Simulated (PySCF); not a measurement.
Computed shifts of a molecule C₂H₄N₂OSi, PySCF with PBE/pcSseg-1, GIAO, gas phase, atoms alike by connectivity averaged where their shifts nearly agree, in ppm (number of nuclei): ²⁹Si: 8.1 (1). ¹⁵N: 423.3 (2). ¹³C: 175.9 (2). ¹H: 8.62 (2), 5.51 (1), 1.83 (1). References: ¹⁷O against H2O (σ = 334.3 ppm); ²⁹Si against TMS (σ = 335.4 ppm); ¹⁵N against NH3 (σ = 267.0 ppm); ¹³C against TMS (σ = 182.0 ppm); ¹H against TMS (σ = 31.49 ppm), references at their B3LYP-D3(BJ)/def2-TZVP geometries, non-relativistic. Geometry: r2SCAN-D4/def2-SVP. One conformer was computed; it need not be the lowest.

### Question
Which structure fits?
A. N#C/C=N/[SiH2]O
B. O[Si@H]1C=NC=N1
C. O[SiH]1N=CC=N1
D. N#C/N=C\[SiH2]O

### Answer
C, O[SiH]1N=CC=N1
